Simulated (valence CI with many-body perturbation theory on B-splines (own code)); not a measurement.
## E1 transitions of Ts LXXXVI

Computed by configuration interaction combined with many-body perturbation theory (CI+MBPT): four valence electrons over a frozen Dirac-Fock core [Ar] 3d10, radial functions for each j: 11 s, 11 p, 9 d, 7 f, 5 g, 2 h, 1 i, with the one-electron correlation potential Σ1, the two-electron term Σ2, the three-electron term Σ3, Breit, model QED; selected CI, second order for the rest (own B-spline code, finite nucleus).

No measured spectrum was set against this ion. As an estimate, large intervals hold to a few tenths of a per cent, small ones and those within an open d or f shell to about a per cent. The start configuration was taken from a lighter ion of the sequence.

Lines 151 to 200 of 288 in falling wavelength, among levels below 3383.2 eV, chosen from the strongest by gf and those to the six lowest levels. Wavelengths and rates use the calculated energies. Electric multipoles are in the length gauge, E1 and E2 with the static RPA response of the core. Weak lines are less certain than strong ones. Lines between different terms over intervals too small for the method are left out, as are lines whose strength nearly cancels. The highest levels of a list are the least certain.

Levels are named by their leading jj configuration (3d3/2^4 stands for four electrons in 3d with j = 3/2), which in mixed levels can hold well under half, so a name can repeat and another be missing. Letters in brackets count levels of one name in rising energy.

| λ vac (nm) | Upper | Lower | A (s⁻¹) | S (a.u.) with core polarisation | S without |
| --- | --- | --- | --- | --- | --- |
| 0.8332 | (4p1/2^2 4p3/2 4d3/2) J=3 | (4s 4p1/2^2 4d3/2) J=2 | 3.72e+13 | 7.44e-02 | 7.76e-02 |
| 0.8330 | (4s 4p1/2 4p3/2^2) J=1 [a] | (4s^2 4p1/2 4p3/2) J=2 | 5.62e+11 | 4.81e-04 | 5.01e-04 |
| 0.8328 | (4s 4p1/2 4p3/2^2) J=2 [b] | (4s^2 4p1/2 4p3/2) J=2 | 5.73e+13 | 8.16e-02 | 8.50e-02 |
| 0.8320 | (4p1/2^2 4p3/2 4d3/2) J=0 | (4s 4p1/2^2 4d3/2) J=1 | 2.42e+13 | 6.87e-03 | 7.15e-03 |
| 0.8320 | (4s 4p1/2 4p3/2 4d3/2) J=1 [b] | (4s^2 4p1/2 4d3/2) J=2 | 3.35e+13 | 2.86e-02 | 2.98e-02 |
| 0.8310 | (4s 4p1/2 4p3/2^2) J=1 [b] | (4s^2 4p1/2 4p3/2) J=2 | 4.99e+13 | 4.24e-02 | 4.42e-02 |
| 0.8305 | (4s 4p1/2 4p3/2 4d5/2) J=2 [c] | (4s^2 4p1/2 4d5/2) J=3 | 3.24e+13 | 4.57e-02 | 4.77e-02 |
| 0.8302 | (4s 4p1/2 4p3/2 4d5/2) J=1 [c] | (4s^2 4p1/2 4d5/2) J=2 | 1.68e+13 | 1.42e-02 | 1.48e-02 |
| 0.8302 | (4s 4p1/2 4p3/2 4d3/2) J=2 [c] | (4s^2 4p1/2 4d3/2) J=2 | 4.54e+12 | 6.41e-03 | 6.68e-03 |
| 0.8296 | (4s 4p1/2 4p3/2 4d3/2) J=1 [c] | (4s^2 4p1/2 4d3/2) J=2 | 2.47e+13 | 2.08e-02 | 2.17e-02 |
| 0.8296 | (4s 4p1/2 4p3/2 4d5/2) J=3 [d] | (4s^2 4p1/2 4d5/2) J=3 | 3.53e+13 | 6.96e-02 | 7.26e-02 |
| 0.8295 | (4s 4p1/2 4p3/2 4d3/2) J=3 [c] | (4s^2 4p1/2 4d3/2) J=2 | 2.35e+13 | 4.62e-02 | 4.82e-02 |
| 0.8293 | (4p1/2^2 4p3/2^2) J=2 | (4s 4p1/2^2 4p3/2) J=2 | 2.12e+13 | 2.99e-02 | 3.11e-02 |
| 0.8292 | (4p1/2^2 4p3/2 4d3/2) J=1 | (4s 4p1/2^2 4d3/2) J=1 | 2.24e+13 | 1.89e-02 | 1.97e-02 |
| 0.8292 | (4s 4p1/2 4p3/2^2) J=1 [a] | (4s^2 4p1/2 4p3/2) J=1 | 4.65e+13 | 3.93e-02 | 4.10e-02 |
| 0.8290 | (4s 4p1/2 4p3/2^2) J=2 [b] | (4s^2 4p1/2 4p3/2) J=1 | 8.61e+11 | 1.21e-03 | 1.26e-03 |
| 0.8289 | (4s 4p1/2 4p3/2 4d5/2) J=2 [c] | (4s^2 4p1/2 4d5/2) J=2 | 4.69e+12 | 6.59e-03 | 6.86e-03 |
| 0.8280 | (4s 4p1/2 4p3/2 4d5/2) J=2 [d] | (4s^2 4p1/2 4d5/2) J=3 | 1.36e+13 | 1.90e-02 | 1.99e-02 |
| 0.8272 | (4s 4p1/2 4p3/2^2) J=1 [b] | (4s^2 4p1/2 4p3/2) J=1 | 1.51e+13 | 1.27e-02 | 1.32e-02 |
| 0.8264 | (4s 4p1/2 4p3/2 4d5/2) J=2 [d] | (4s^2 4p1/2 4d5/2) J=2 | 2.94e+13 | 4.09e-02 | 4.26e-02 |
| 0.8182 | (4s 4p1/2 4p3/2 4d3/2) J=1 [a] | (4s 4p1/2^2 4p3/2) J=1 | 3.13e+09 | 2.54e-06 | 2.65e-06 |
| 0.8180 | (4s 4p1/2 4p3/2 4d3/2) J=0 [a] | (4s 4p1/2^2 4p3/2) J=1 | 5.72e+12 | 1.54e-03 | 1.61e-03 |
| 0.8177 | (4s 4p1/2 4p3/2 4d3/2) J=2 [a] | (4s 4p1/2^2 4p3/2) J=1 | 2.79e+12 | 3.77e-03 | 3.93e-03 |
| 0.8162 | (4s 4p1/2 4p3/2 4d3/2) J=1 [d] | (4s^2 4p1/2 4d3/2) J=2 | 5.82e+11 | 4.69e-04 | 4.89e-04 |
| 0.8152 | (4s 4p1/2 4p3/2 4d3/2) J=2 [d] | (4s^2 4p1/2 4d3/2) J=2 | 6.24e+12 | 8.35e-03 | 8.72e-03 |
| 0.8048 | (4s 4p1/2 4p3/2 4d3/2) J=1 [a] | (4s 4p1/2^2 4p3/2) J=2 | 6.78e+11 | 5.23e-04 | 5.48e-04 |
| 0.8043 | (4s 4p1/2 4p3/2 4d3/2) J=2 [a] | (4s 4p1/2^2 4p3/2) J=2 | 5.00e+12 | 6.42e-03 | 6.70e-03 |
| 0.8018 | (4s 4p1/2 4d3/2^2) J=2 [a] | (4s 4p1/2^2 4d3/2) J=1 | 2.27e+13 | 2.89e-02 | 3.02e-02 |
| 0.8013 | (4s 4p1/2 4p3/2 4d3/2) J=3 [a] | (4s 4p1/2^2 4p3/2) J=2 | 1.09e+12 | 1.94e-03 | 2.03e-03 |
| 0.7991 | (4s 4p1/2 4p3/2 4d3/2) J=2 [b] | (4s 4p1/2^2 4p3/2) J=1 | 6.16e+11 | 7.75e-04 | 8.12e-04 |
| 0.7963 | (4s 4p1/2 4d3/2^2) J=3 | (4s 4p1/2^2 4d3/2) J=2 | 2.25e+13 | 3.93e-02 | 4.11e-02 |
| 0.7955 | (4s 4p1/2 4p3/2 4d3/2) J=1 [b] | (4s 4p1/2^2 4p3/2) J=1 | 2.12e+12 | 1.58e-03 | 1.66e-03 |
| 0.7938 | (4s 4p1/2 4p3/2 4d3/2) J=2 [c] | (4s 4p1/2^2 4p3/2) J=1 | 2.22e+11 | 2.74e-04 | 2.85e-04 |
| 0.7933 | (4s 4p1/2 4p3/2 4d3/2) J=1 [c] | (4s 4p1/2^2 4p3/2) J=1 | 4.12e+10 | 3.05e-05 | 3.18e-05 |
| 0.7911 | (4s^2 4p3/2 4f5/2) J=3 | (4s^2 4p1/2 4d5/2) J=3 | 1.73e+13 | 2.96e-02 | 3.09e-02 |
| 0.7903 | (4s^2 4d3/2^2) J=2 | (4s^2 4p1/2 4d3/2) J=1 | 7.86e+13 | 9.57e-02 | 1.00e-01 |
| 0.7900 | (4s^2 4p3/2 4f5/2) J=4 | (4s^2 4p1/2 4d5/2) J=3 | 3.94e+13 | 8.64e-02 | 9.03e-02 |
| 0.7897 | (4s^2 4p3/2 4f5/2) J=3 | (4s^2 4p1/2 4d5/2) J=2 | 1.45e+13 | 2.47e-02 | 2.59e-02 |
| 0.7863 | (4s 4p1/2 4p3/2 4d3/2) J=2 [b] | (4s 4p1/2^2 4p3/2) J=2 | 9.15e+12 | 1.10e-02 | 1.15e-02 |
| 0.7858 | (4s^2 4p3/2 4f5/2) J=2 | (4s^2 4p1/2 4d5/2) J=3 | 8.14e+12 | 9.74e-03 | 1.02e-02 |
| 0.7845 | (4s^2 4p3/2 4d3/2) J=2 | (4s^2 4p1/2 4p3/2) J=2 | 5.07e+13 | 6.05e-02 | 6.32e-02 |
| 0.7844 | (4s^2 4p3/2 4f5/2) J=2 | (4s^2 4p1/2 4d5/2) J=2 | 2.48e+13 | 2.95e-02 | 3.09e-02 |
| 0.7841 | (4s 4p1/2 4p3/2 4d3/2) J=3 [b] | (4s 4p1/2^2 4p3/2) J=2 | 2.58e+13 | 4.29e-02 | 4.49e-02 |
| 0.7831 | (4s^2 4p3/2 4d3/2) J=3 | (4s^2 4p1/2 4p3/2) J=2 | 5.57e+13 | 9.24e-02 | 9.67e-02 |
| 0.7830 | (4s 4p1/2 4d3/2^2) J=0 | (4s 4p1/2^2 4d3/2) J=1 | 7.00e+13 | 1.66e-02 | 1.73e-02 |
| 0.7828 | (4s 4p1/2 4p3/2 4d3/2) J=1 [b] | (4s 4p1/2^2 4p3/2) J=2 | 2.65e+13 | 1.88e-02 | 1.97e-02 |
| 0.7823 | (4s^2 4p3/2 4d3/2) J=1 | (4s^2 4p1/2 4p3/2) J=2 | 8.87e+12 | 6.28e-03 | 6.58e-03 |
| 0.7816 | (4s 4p1/2 4d3/2^2) J=1 [a] | (4s 4p1/2^2 4d3/2) J=2 | 5.58e+13 | 3.94e-02 | 4.13e-02 |
| 0.7813 | (4s^2 4d3/2^2) J=0 | (4s^2 4p1/2 4d3/2) J=1 | 1.45e+14 | 3.42e-02 | 3.57e-02 |
| 0.7812 | (4s 4p1/2 4p3/2 4d3/2) J=2 [c] | (4s 4p1/2^2 4p3/2) J=2 | 7.36e+13 | 8.65e-02 | 9.05e-02 |

Run time: the run behind this took 4.7 min of wall time on one thread of AMD EPYC 7R43 (Zen 3). The host was shared, so the time is rough.
